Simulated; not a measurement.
Geometry (Å), basis def2-TZVPD:
```xyz
2

Pb     0.00000     0.00000    -0.17081
O      0.00000     0.00000     1.75080
```

Output of a run of the program:

```
Functional definition: wB97M-V
integrals: 0.03 GiB planned
635 factors; their error is unknown
integrals: 0.07 GiB planned
203 factors; integrals over basis functions are off by at most 2.2e-5 eV
mean field: 0.49 GiB planned
mean field evaluation 1: about -7284.3509 eV, gradient 3.8e1 eV
mean field evaluation 2: about -7253.8529 eV, gradient 9.3e1 eV
mean field evaluation 4: about -7290.3494 eV, gradient 2.5e0 eV
mean field evaluation 8: about -7290.4010 eV, gradient 1.3e-1 eV
mean field evaluation 16: about -7290.4262 eV, gradient 1.3e-3 eV
mean field evaluation 32: about -7290.6748 eV, gradient 4.9e-1 eV
mean field evaluation 64: about -7290.4609 eV, gradient 3.6e0 eV
mean field -7290.68201219 eV, -267.9276221461 hartree, gradient 3.8e-6 eV, S^2 2.008094; 4 other end points of the search recorded, 0 dependent functions left out
reference -7290.68205495 eV, -267.9276237177 hartree; 16, 14 occupied and 80, 82 virtual orbitals, 635 factors
Total energy: -7290.68205495 eV, -267.9276237177 hartree
```

Task: Write an input that produces this run.

Result: Several could match; the one computed here: 
Input:
```yaml
crystal:
  periodic: [false, false, false]
  atoms:
    - {symbol: Pb, position_ang: [-0.00000000, -0.00000000, -0.17080970]}
    - {symbol: O, position_ang: [0.00000000, 0.00000000, 1.75079948]}
basis:
  gaussian:
    orbitals: def2-TZVPD
hamiltonian:
  xc: {name: wB97M-V}
magnetization: {spin_polarized: true, initial_magnetization: 2}
```

This state (charge 0, triplet) is run at the relaxed geometry of the species with charge 0 and multiplicity 1, and is a spin state other than that species' own.
